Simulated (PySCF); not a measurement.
CH$_{2}$Cl$_{6}$Si$_{2}$, charge -1, doublet, at a GFN2-xTB geometry (a state made from the parent by changing its charge; the spin is typed, not shown lowest).

Here is a job for PySCF.
```python
from pyscf import gto, scf, dft

mol = gto.M(
    atom='''
Cl    3.087990   -0.396772   -1.265694
Si    1.473981    0.293217   -0.194612
Cl    2.179332    0.667664    1.668849
Cl    0.976619    2.069056   -1.021812
C     0.105443   -0.995103   -0.215735
Si   -1.635604   -0.253433    0.203303
Cl   -2.051876    0.257377   -1.987281
Cl   -1.203103   -0.203777    2.439484
Cl   -2.916123   -1.884244    0.276264
H     0.336163   -1.781037    0.505877
H     0.055626   -1.463471   -1.199885
''',
    basis='6-311g**',
    charge=-1,
    spin=1,
    verbose=4,
)

mf = dft.UKS(mol)
mf.xc = 'pbe0'
mf = mf.density_fit(auxbasis='def2-universal-jkfit')
mf.kernel()
```

Question: What does this run give for the HOMO energy, number of basis functions, nuclear repulsion energy, Mulliken (on the basis functions themselves) charges in atom order, total energy?

Answer: 
```yaml
HOMO energy: -1.76 eV
number_of_basis_functions: 238
nuclear_repulsion_energy: 1313.9226 Eh
Mulliken (on the basis functions themselves) charges in atom order: Cl1 -0.32, Si2 0.91, Cl3 -0.26, Cl4 -0.25, C5 -0.85, Si6 0.70, Cl7 -0.50, Cl8 -0.49, Cl9 -0.36, H10 0.21, H11 0.21
total_energy: -3378.748213 Ha
```

These values belong to the state on which the SCF converged, which isn't shown to be the lowest.
